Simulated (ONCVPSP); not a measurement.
plutonium (Pu), ONCV: configuration errors across variants

- Element: Pu (Z = 94)
- Generator: ONCVPSP 4.0.1
- Type: optimised norm-conserving Vanderbilt (ONCV)
- Functional: PBE
- Relativity: scalar-relativistic
- Frozen core: [Xe] 4f14 5d10
- Valence charge: 16
- Reference configuration: 5f6 6s2 6p6 7s0.5 (charge +1.5)
- Partial waves: 6s+7s: rc 2.00 bohr, ncon 3, nbas 6, qcut 5.1 1/bohr, 2 projectors; 6p: rc 2.15 bohr, ncon 3, nbas 6, qcut 5 1/bohr, 2 projectors, debl 0.5 Ha; d scattering state at 0.02 Ha: rc 1.70 bohr, ncon 4, nbas 8, qcut 6.4 1/bohr, 3 projectors, debl 2.7 Ha; 5f: rc 1.35 bohr, ncon 4, nbas 9, qcut 11.8 1/bohr, 2 projectors, debl 3.4 Ha
- Local potential: polynomial inside 1.20 bohr (lpopt 4, dvloc0 0 Ha)
- Core correction: Teter function, fcfact 5, rcfact 1.35

In the p channel the program set the typed energies aside and used -1.178, 0.250 Ha. In the d channel the program set the typed energies aside and used 0.050, 2.750, 5.450 Ha.

All-electron excitation energies from the reference (eV): (1) 5f6 6s2 6p6 7s2 -11.477; (2) 5f6 6s2 6p6 7s1 -5.148; (3) 5f6 6s2 6p6 7s0 6.572; (4) 5f6 6s2 6p6 6d1 7s1 -8.920.

A true bound ghost makes a file unfit for plane-wave use even where its test errors are small: the radial tests pick states by their node count and pass the ghost by.

Errors AE − PS in meV (a dash: test not solved or not reliable):

```
      change   (1)   (2)   (3)   (4)  bound ghosts  GHOST(+) flags above zero
        base  +7.0  +3.9  -4.4  -1.2          s, d                          p
 f: qcut 7.4  +7.1  +3.9  -4.3  -0.3          s, d                          p
 f: qcut 8.3  +7.1  +3.9  -4.3  -0.6          s, d                          p
  f: qcut 10  +7.0  +3.9  -4.4  -1.0          s, d                          p
f: qcut 11.3  +7.0  +3.9  -4.4  -1.2          s, d                          p
f: qcut 12.8  +6.9  +3.9  -4.4  -1.3          s, d                          p
f: qcut 13.8  +6.9  +3.9  -4.4  -1.4          s, d                          p
f: qcut 14.8  +6.9  +3.9  -4.4  -1.4          s, d                          p
f: qcut 17.6  +6.9  +3.9  -4.4  -1.3          s, d                          p
```

Give the same row for: f: qcut 16.7.

+6.9, +3.9, -4.4, -1.4; bound ghosts: s, d; GHOST(+) flags above zero: p.

Cost: 8 timed runs behind this took 5.5 to 5.6 s of wall time each (median 5.5 s), on one thread (processor not recorded).
